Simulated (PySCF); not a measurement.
ClGe, charge +1, singlet, geometry from GFN2-xTB (a state made from the parent by changing its charge). Base run: PySCF with HF/pcseg-1.

Input for PySCF:
```python
from pyscf import gto, scf

mol = gto.Mole()
mol.atom = '''
    Cl   -0.00000000   -0.00000000   -1.31702698
    Ge    0.00000000    0.00000000    0.69967058
'''
mol.basis = 'pcseg-1'
mol.charge = 1
mol.verbose = 4
mol.build()

mf = scf.RHF(mol)
mf.kernel()
mf.analyze()
```

The base run was repeated with changes; each row names its change, and settings that it needs were set with it.

```csv
change,basis functions,E (Eh),HOMO (eV),HOMO-LUMO gap (eV)
base,45,-2534.30855,-18.69,12.31
basis = x2c-TZVPall; relativity = none,85,-2524.79722,-18.53,12.32
basis = x2c-SVPall; relativity = none,50,-2525.45017,-18.57,12.26
basis = x2c-SVPall; relativity = spin-free X2C,50,-2557.24479,-18.74,12.52
basis = x2c-TZVPall; relativity = spin-free X2C,85,-2557.78931,-18.68,12.51
basis = cc-pVDZ-DK; relativity = none,45,-2522.31353,-18.59,12.31
basis = cc-pVDZ-DK; relativity = spin-free X2C; nucleus = Gaussian (with mol.nucmod = 'G'),45,-2557.66912,-18.75,12.50
basis = x2c-TZVPall; relativity = spin-free X2C; nucleus = Gaussian (with mol.nucmod = 'G'),85,-2557.77761,-18.68,12.51
basis = cc-pVDZ-DK; relativity = spin-free X2C,45,-2557.68121,-18.75,12.50
basis = x2c-SVPall; relativity = spin-free X2C; nucleus = Gaussian (with mol.nucmod = 'G'),50,-2557.23404,-18.74,12.52
```

Total energies compare only within one method and basis.

Basis sets contracted for a relativistic Hamiltonian are a mismatch without it, so the rows without relativity aren't non-relativistic limits. No row has spin-orbit coupling; sets with core potentials leave out the core electrons.
